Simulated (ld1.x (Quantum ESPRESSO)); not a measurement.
# U (Z = 92), PAW: configuration errors across variants

- Element: uranium
- Generator: ld1.x (Quantum ESPRESSO) 7.5
- Type: PAW
- Functional: revPBE
- Relativity: scalar-relativistic
- Frozen core: [Xe] 4f14 5d10
- Valence charge: 14
- Reference configuration: 5f3 6s2 6p6 6d0 7s0 7p0 (charge +3)
- Partial waves: 6s (bound): rcut 1.85, rcutus 2.15 bohr; 7s (bound, empty): rcut 1.85, rcutus 2.15 bohr; 6p (bound): rcut 2.45, rcutus 2.80 bohr; 7p (bound, empty): rcut 2.45, rcutus 2.80 bohr; 6d (bound, empty): rcut 1.90, rcutus 2.40 bohr; 6d channel at -1.3 Ry: rcut 1.90, rcutus 2.40 bohr; 5f (bound): rcut 1.30, rcutus 1.50 bohr; 5f channel at -0.55 Ry: rcut 1.30, rcutus 1.50 bohr
- Local potential: all-electron potential smoothed inside 1.65 bohr (lloc = -1)
- Core correction: Bessel-smoothed model core inside 0.85 bohr
- Augmentation charge: PSQ, radius 1.15 bohr

All-electron excitation energies from the reference (eV): (1) 5f3 6s2 6p6 6d1 7s2 7p0 -36.599; (2) 5f3 6s2 6p6 6d1 7s1 7p0 -29.972; (3) 5f3 6s2 6p6 6d1 7s0 7p0 -18.059; (4) 5f2 6s2 6p6 6d2 7s1 7p0 -27.341.

The overlap operator is not positive definite (basis up to 400 Ry) in “base”, “core correction Bessel-smoothed model core inside 0.82 bohr”, “waves 6d (bound): rcut 1.40, rcutus 1.48 bohr; 6d channel at -1.3 Ry: rcut 1.40, rcutus 1.48 bohr”, “waves 6s (bound): rcut 1.85, rcutus 3.10 bohr; 7s (bound): rcut 1.85, rcutus 3.10 bohr”, “local potential all-electron potential smoothed inside 1.35 bohr (lloc = -1)”, “local potential all-electron potential smoothed inside 1.80 bohr (lloc = -1)”, “wave 6d channel at -1.3 Ry: rcut 1.90, rcutus 2.40 bohr becomes 6d channel at 0.13 Ry: rcut 1.90, rcutus 2.40 bohr”. Such files are unfit for use, however small their errors in these radial tests.

3 further variants failed, have other tests or another functional or relativity, and are left out.

A true bound ghost makes a file unfit for plane-wave use even where its test errors are small: the radial tests pick states by their node count and pass the ghost by.

Errors AE − PS in meV (a dash: test not solved or not reliable):

```tsv
change	(1)	(2)	(3)	(4)	bound ghosts
base	+17	+17	+11	+134	s (p not tested, overlap not positive)
core correction Bessel-smoothed model core inside 0.82 bohr	+17	+17	+11	+134	s (p not tested, overlap not positive)
waves 6d (bound): rcut 1.40, rcutus 1.48 bohr; 6d channel at -1.3 Ry: rcut 1.40, rcutus 1.48 bohr	–	–	–	–	d, s (p not tested, overlap not positive)
waves 6s (bound): rcut 1.85, rcutus 3.10 bohr; 7s (bound): rcut 1.85, rcutus 3.10 bohr	–	–	–	–	s (p not tested, overlap not positive)
local potential all-electron potential smoothed inside 1.35 bohr (lloc = -1)	-13	-15	-12	-55	s (p not tested, overlap not positive)
local potential all-electron potential smoothed inside 1.80 bohr (lloc = -1)	+21	+15	+7.1	+90	not determined (overlap not positive)
wave 6d channel at -1.3 Ry: rcut 1.90, rcutus 2.40 bohr becomes 6d channel at 0.13 Ry: rcut 1.90, rcutus 2.40 bohr	+17	+17	+11	+134	s (p not tested, overlap not positive)
```

Problem. Give the same row for: waves 6p (bound): rcut 2.45, rcutus 3.52 bohr; 7p (bound): rcut 2.45, rcutus 3.52 bohr.

Solution. +18, +15, +7.8, –; bound ghosts: s.

Cost: 8 timed runs behind this took 1.7 to 3.9 s of wall time each (median 2.8 s), on one thread (processor not recorded).
